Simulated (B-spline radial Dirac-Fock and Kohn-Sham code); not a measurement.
## Binding energies of Pa⁷⁺

System: the Pa⁷⁺ ion in the configuration 1s2 2s2 2p6 3s2 3p6 3d10 4s2 4p6 4d10 4f14 5s2 5p6 5d10 6s2 6p4; nuclear rms radius 5.6995 fm (A = 231).

Method: multi-electron Dirac-Fock with separately optimised hole states, Breit and Lamb-shift corrections added in first order. Computed with a radial B-spline solver. Correlation and solid-state effects are left out. Energies are counted from the vacuum level. Subshells whose hole state is unreliable or did not converge are left out.

All terms are in eV, carry their sign (relaxation lowers the binding energy) and add up to the binding energy; ⟨r⟩ is the mean radius of the orbital in the initial state.

```csv
subshell,−ε (Koopmans),relaxation,Gaunt,retardation,self-energy,vacuum polarisation,binding energy,⟨r⟩ (bohr)
K (1s),113499.0,-100.02,-511.19,49.28,-326.48,80.28,112690.9,0.014
L1 (2s),21367.5,-58.41,-61.64,4.75,-52.92,12.51,21211.8,0.057
L2 (2p1/2),20571.9,-64.18,-104.22,10.07,-4.30,1.39,20410.7,0.047
L3 (2p3/2),16942.4,-58.30,-66.45,15.71,-4.79,-0.38,16828.2,0.057
M1 (3s),5522.3,-31.40,-12.03,0.91,-12.42,2.92,5470.3,0.149
M2 (3p1/2),5161.9,-32.97,-20.48,1.62,-1.30,0.35,5109.1,0.141
M3 (3p3/2),4319.3,-29.76,-12.56,3.15,-1.24,-0.12,4278.7,0.159
M4 (3d3/2),3749.3,-33.42,-9.08,0.87,0.82,-0.14,3708.4,0.137
M5 (3d5/2),3578.7,-32.35,-6.32,0.96,0.39,-0.13,3541.3,0.142
N1 (4s),1506.9,-12.69,-2.67,0.20,-3.27,0.77,1489.3,0.325
N2 (4p1/2),1343.9,-12.83,-4.68,0.35,-0.26,0.08,1326.6,0.324
N3 (4p3/2),1122.6,-11.19,-2.56,0.74,-0.25,-0.04,1109.3,0.359
N4 (4d3/2),861.4,-11.42,-1.40,0.11,0.26,-0.04,848.9,0.357
N5 (4d5/2),820.3,-10.93,-0.75,0.13,0.16,-0.04,808.9,0.367
N6 (4f5/2),476.1,-11.67,0.18,-0.10,0.23,-0.03,464.8,0.359
N7 (4f7/2),465.7,-11.41,0.47,-0.10,0.19,-0.03,454.8,0.364
O1 (5s),412.8,-3.58,-0.53,0.03,-0.77,0.19,408.2,0.685
O2 (5p1/2),347.4,-3.37,-0.93,0.06,-0.02,0.01,343.1,0.714
O4 (5d3/2),195.7,-2.38,-0.12,0.00,0.08,-0.01,193.2,0.878
O5 (5d5/2),187.8,-2.22,0.00,0.01,0.06,-0.01,185.6,0.904
P1 (6s),131.7,-0.51,-0.11,0.00,-0.18,0.04,131.0,1.437
"P2,3 (6p)",102.7,-0.37,-0.12,0.03,0.00,0.00,102.2,1.694
```

For the deepest level, K (1s), the Breit terms make up -0.410 % of the binding energy, QED -0.218 % and orbital relaxation -0.089 %.

Going to the tabulated ground configuration of the next ion removes an electron from P2,3 (6p), computed at 102.2 eV. NIST lists 98.9 ± 2.1 eV as the ionisation energy of this species (theoretical), -3.32 eV from the computed value. Where a p, d or f shell is open in either ion the computed value averages over both j values and all terms, while the table refers to the lowest levels; that difference holds spin-orbit splitting (largest in heavy or highly charged ions), term energies where several electrons share open shells, and correlation, and it can reach 10 % or more.
